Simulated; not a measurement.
Lr XXII, configuration [Hg] 5f2. All-electron calculation, scalar-relativistic Kohn-Sham, PBE, spin-polarised, spherical densities, finite nucleus; open shells are filled with parallel spins first (spin-orbit coupling, left out, can overturn this in heavy ions); Fermi nuclear charge, rms radius 5.95 fm (estimated from 0.836 A^(1/3) + 0.57 fm). Program: a radial shooting solver on a logarithmic mesh with Libxc functionals.

Unscreened Slater integrals over Kohn-Sham orbitals (eV). They are taken over the spin-up orbitals.

\begin{tabular}{lr}
integral & value \\ \hline
F0(5f,5f) & 33.177 \\
F2(5f,5f) & 17.321 \\
F4(5f,5f) & 11.767 \\
F6(5f,5f) & 8.8412 \\
F0(5f,6s) & 28.012 \\
G3(5f,6s) & 6.6668 \\
F0(5f,5d) & 35.019 \\
F2(5f,5d) & 18.181 \\
F4(5f,5d) & 12.345 \\
G1(5f,5d) & 22.575 \\
G3(5f,5d) & 14.400 \\
G5(5f,5d) & 10.476 \\
F0(5f,5p) & 36.438 \\
F2(5f,5p) & 18.404 \\
G2(5f,5p) & 16.875 \\
G4(5f,5p) & 11.703 \\
F0(6s,6s) & 25.305 \\
F0(6s,5d) & 28.953 \\
G2(6s,5d) & 5.1042 \\
F0(6s,5p) & 29.634 \\
G1(6s,5p) & 3.2308 \\
F0(5d,5d) & 37.312 \\
F2(5d,5d) & 19.837 \\
F4(5d,5d) & 13.684 \\
F0(5d,5p) & 39.098 \\
F2(5d,5p) & 20.662 \\
G1(5d,5p) & 25.986 \\
G3(5d,5p) & 16.535 \\
F0(5p,5p) & 41.276 \\
F2(5p,5p) & 22.240 \\
\end{tabular}

Derived for the open shells (J is the average intra-shell exchange parameter used in DFT+U). 5f: F4/F2 = 0.679, F6/F2 = 0.510, J = (286 F2 + 195 F4 + 250 F6)/6435 = 1.470 eV.

Time and hardware: the run behind this took 0.33 s of wall time on one thread (processor not recorded).
